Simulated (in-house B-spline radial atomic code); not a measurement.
# Ionising the californium ion Cf⁸³⁺ with different functionals

Computed with an all-electron radial atomic-structure program (B-spline basis): scalar-relativistic (spin-free X2C) Hamiltonian, Fermi nucleus of rms radius 5.84348 fm, spin-polarised at highest spin, spherical fractional occupations for the functionals. The ionisation energy is the difference of two self-consistent energies, [Ne] 3s2 3p3 → [Ne] 3s2 3p2, without Breit or QED terms; ε is the level of the shell that loses the electron (its least bound occupied spin orbital). There is no spin-orbit coupling in this Hamiltonian.

Hybrids are left out here: with spherical fractional occupations of an open shell their exact exchange keeps a self-interaction that integer-occupation calculations don't have.

```csv
method,rung,ΔSCF (eV),-ε(3p) (eV)
LDA PW92,LDA,12274.2,12185.3
AM05,GGA,12274.5,12185.8
SCAN,meta-GGA,12285.2,12198.9
r2SCAN,meta-GGA,12284.5,12198.4
```

Question: How do they compare with the NIST value?

Answer: NIST lists 11820 eV ± 190 (tabulated theory, ground level to ground level). Errors run from +454.2 to +465.2 eV. The correlated functionals all miss on the same side by more than they spread, so the cause is common to them (spin-orbit coupling, Breit-QED terms, multiplet and fine-structure energies, or a listed next ion that isn't the cheapest removal here) and closeness doesn't rank the functionals.

Time and hardware: 4 timed runs behind this took 0.16 to 0.44 s of wall time each, on one thread (processor not recorded).
